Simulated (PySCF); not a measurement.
**Which basis set comes closest?**

Molecule: SMILES O=P(OC)(OC)OC, C3H9O4P.

Structure with atom numbers: `[CH3:1][O:2][P:3](=[O:4])([O:5][CH3:6])[O:7][CH3:8]`. Each H is labelled by its parent atom.

Geometry PBE0-D3(BJ)/def2-SVP throughout; GIAO in PySCF, gas phase, one conformer, non-relativistic; equivalent atoms averaged; functional PBE0.

Reference values (measured; solution; E. Pretsch, P. Bühlmann, M. Badertscher, Structure Determination of Organic Compounds, 4th ed., Springer 2009): δ(H(C1)/H(C6)/H(C8)) = 3.78 ppm. Computed shifts are taken against TMS, calculated as an isolated molecule at each level.

How do the basis sets STO-3G, 6-31G, 6-31G*, 6-311+G(2d,p) perform against the reference? Times are CPU seconds on 1 thread of an Arm Neoverse V1, shared host.

Results:


| basis set | functions | H(C1)/H(C6)/H(C8) | abs. error H | core-s |
| --- | --- | --- | --- | --- |
| STO-3G | 53 | 1.96 | 1.82 | 5.7 |
| 6-31G | 94 | 3.78 | 0.00 | 12 |
| 6-31G* | 134 | 3.59 | 0.19 | 16 |
| 6-311+G(2d,p) | 278 | 3.64 | 0.14 | 47 |

For ¹H the closest is 6-31G (0.00 ppm) and the furthest STO-3G (1.82 ppm). Where a smaller basis beats a larger one, errors probably cancel. One molecule is a small sample, and vibrational and solvent effects are absent from the calculation.

A small basis that lands close on one nucleus may do so by chance; judge by the trend and by all nuclei.
